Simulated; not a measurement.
Values are calculated unless marked as measured or tabulated.
Ionisation ladder of francium, from Fr LXVII to Fr LXXXVII. Each ion is in the ground configuration listed by NIST, and IE = E(next ion) - E(this ion), with E = 0 for the bare nucleus. Level of theory: Dirac Kohn-Sham, relativistic LDA (MacDonald-Vosko exchange, VWN5 correlation), spin-unpolarised, spherical densities, finite nucleus; open shells fill j = l - 1/2 first; Fermi nuclear charge, rms radius 5.6951 fm (a radial shooting solver on a logarithmic mesh with Libxc functionals).

species     configuration  IE, Delta-SCF (eV)  -e(HOMO) (eV)   HOMO  <r> HOMO (bohr)  IE, NIST (eV)    kind  error (eV)
Fr LXVII         [Ar] 3d3              7674.2         7587.5  3d3/2            0.135           7670  theory        +4.2
Fr LXVIII        [Ar] 3d2              7848.6         7761.1  3d3/2            0.134           7850  theory        -1.4
Fr LXIX          [Ar] 3d1              8024.3         7936.2  3d3/2            0.133           8020  theory        +4.3
Fr LXX               [Ar]              8494.1         8418.9  3p3/2            0.155           8500  theory        -5.9
Fr LXXI      [Ne] 3s2 3p5              8645.0         8569.5  3p3/2            0.154           8640  theory        +5.0
Fr LXXII     [Ne] 3s2 3p4              8796.4         8720.6  3p3/2            0.154           8800  theory        -3.6
Fr LXXIII    [Ne] 3s2 3p3              8947.9         8872.1  3p3/2            0.153           8950  theory        -2.1
Fr LXXIV     [Ne] 3s2 3p2              9906.4         9822.6  3p1/2            0.139           9890  theory       +16.4
Fr LXXV      [Ne] 3s2 3p1             10073.6         9990.1  3p1/2            0.138          10070  theory        +3.6
Fr LXXVI         [Ne] 3s2             10429.5        10353.4  3s1/2            0.148          10420  theory        +9.5
Fr LXXVII        [Ne] 3s1             10576.9        10504.9  3s1/2            0.147          10590  theory       -13.1
Fr LXXVIII           [Ne]               22321          22118  2p3/2           0.0586          22330  theory        -9.3
Fr LXXIX     [He] 2s2 2p5               22728          22524  2p3/2           0.0583          22730  theory        -2.2
Fr LXXX      [He] 2s2 2p4               23137          22932  2p3/2           0.0580          23170  theory       -33.3
Fr LXXXI     [He] 2s2 2p3               23547          23342  2p3/2           0.0577          23570  theory       -23.3
Fr LXXXII    [He] 2s2 2p2               27099          26853  2p1/2           0.0485          27060  theory       +38.8
Fr LXXXIII   [He] 2s2 2p1               27589          27344  2p1/2           0.0482          27590  theory        -0.9
Fr LXXXIV        [He] 2s2               28266          28074  2s1/2           0.0593          28260  theory        +6.0
Fr LXXXV         [He] 2s1               28632          28456  2s1/2           0.0591        28683.4  theory       -50.9
Fr LXXXVI            [He]              113860         112973  1s1/2           0.0148       113821.9  theory       +38.5
Fr LXXXVII            1s1              115589         114746  1s1/2           0.0147         115858  theory      -268.6

Reference values: NIST Atomic Spectra Database (exp. = measured, semi-emp. = semi-empirical, theory = theoretical value adopted there). Errors are taken from the NIST values before rounding. The ionisation energy per charge of the ion left behind rises most, in proportion, at Fr LXXXVI ([He]), from 336.85 to 1324.0 eV. Spin polarisation and multiplet splitting are left out, so open shells lie too high by an amount that depends on their filling.

Beside tabulated values, note that spin-unpolarised runs miss the spin-polarisation part of the exchange energy of open shells.

Time and hardware: 21 timed runs behind this took 0.01 to 0.07 s of wall time each (median 0.04 s), on one thread (processor not recorded).
